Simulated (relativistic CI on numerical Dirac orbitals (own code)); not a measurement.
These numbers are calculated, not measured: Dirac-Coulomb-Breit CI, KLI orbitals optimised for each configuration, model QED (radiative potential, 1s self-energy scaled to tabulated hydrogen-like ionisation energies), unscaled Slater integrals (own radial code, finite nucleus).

The strongest absorption lines from the ground level of an ion, among the configurations computed and to levels below about 105 eV (vacuum wavelength in Å, gf): 118.57 (0.23), 118.67 (0.86), 118.84 (0.3), 123.91 (1.4), 124.68 (0.76), 124.97 (0.31), 125.56 (0.22), 127.37 (0.61).

(1) Which ion is it?
A. Ac XV
B. Ac XIII
C. Ac XVII
D. Pa XVII

Answers

(1) A. Ac XV has 75 electrons and the ground level 4f¹⁴5s²5p⁶5d⁷ ⁴F9/2; the strongest line goes to 4f¹⁴5s²5p⁶5d⁶6p ⁴G°11/2. The pattern of lines fixes the number of electrons, and along that sequence the line energies rise steadily with the charge (about as its square where n changes within one kind of shell, about linearly where n is kept but much faster in heavy ions where fine structure, which grows about as Z⁴, sets the gap, and irregularly where shells cross), which fixes Z. Configurations outside the model, such as inner-shell arrays, can give stronger lines. At this charge energies of transitions that change n are usually good to better than 1 %, and those within a shell (Δn = 0) to a few per cent. Terms inside the open d or f shell come out 10 to 20 % too wide with unscaled integrals. Levels and lines within the n = 5 or 6 shells can be off by up to 10 % or somewhat more, and those that change n by about 2 %, since core polarisation is missing.

LS names give the leading component of a level, which can be under half, so a name can repeat, a term be missing and a line seem to break the LS rules.

Time and hardware: the run behind this took 1.8 s of wall time on one thread (processor not recorded).
